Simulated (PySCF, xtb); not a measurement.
NMP (C5H9NO), SMILES CN1CCCC1=O.

GFN2-xTB run with xtb 6.7.1 at its own geometry gives an orbital gap of 5.13 eV and a dipole moment of 4.44 D.

Geometry: B3LYP-D3(BJ)/def2-SVP. The values are those of a single conformer.

Problem. What does PBE/def2-TZVP in PySCF give? (The exact figures need the calculation; the answer reports its results.)

Solution. gap 5.26 eV (levels -5.52 and -0.25 eV), dipole 3.78 D.
